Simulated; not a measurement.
Values are calculated unless marked as measured or tabulated.
All-electron atom: Rb2+ in [Ar] 3d10 4s2 4p5 (the NIST ground configuration).

Level of theory: scalar-relativistic Kohn-Sham, PBEsol, spin-polarised, spherical densities, point nucleus; open shells are filled with parallel spins first (spin-orbit coupling, left out, can overturn this in heavy ions) (a radial shooting solver on a logarithmic mesh with Libxc functionals).

Energy parts (eV):
total: -81040.632
kinetic: 82993.557
electron-nucleus: -194687.720
Hartree: 33326.748
exchange-correlation: -2673.218

Orbitals (lengths in bohr, moments of r in powers of bohr; <r^-3> diverges for s and p1/2):
orbital  occ.  eigenvalue (eV)   <1/r>      <r>  <r^-3>
1s up       1        -15043.43   37.86  0.04031       -
1s down     1        -15043.33   37.86  0.04031       -
2s up       1        -2027.046   8.428   0.1779       -
2s down     1        -2026.985   8.428   0.1779       -
2p up       3        -1799.710   8.237   0.1552    1643
2p down     3        -1799.614   8.237   0.1552    1642
3s up       1        -317.5497   2.807   0.5109       -
3s down     1        -317.4294   2.807   0.5108       -
3p up       3        -244.6505   2.654   0.5190   249.3
3p down     3        -244.5144   2.654   0.5188   249.3
3d up       5        -123.9788   2.391   0.5251   30.93
3d down     5        -123.8168   2.392   0.5246   30.96
4s up       1         -50.8224  0.9412    1.421       -
4s down     1         -49.8424  0.9418    1.422       -
4p up       3         -34.1828  0.8089    1.632   27.09
4p down     2         -33.2261  0.8066    1.639   26.98
4d up       0         -12.9653  0.5142    2.527   1.503
4d down     0         -12.3292  0.5005    2.596   1.404
5s up       0         -13.0670  0.3591    3.616       -
5s down     0         -12.7964  0.3545    3.657       -

The highest occupied level is 4p down at -33.226 eV. The density falls to 0.001 e/bohr^3 at r = 3.40 bohr.

Time and hardware: the run behind this took 0.19 s of wall time on one thread of Arm Neoverse V2. The host was shared with other jobs, which can slow a run.
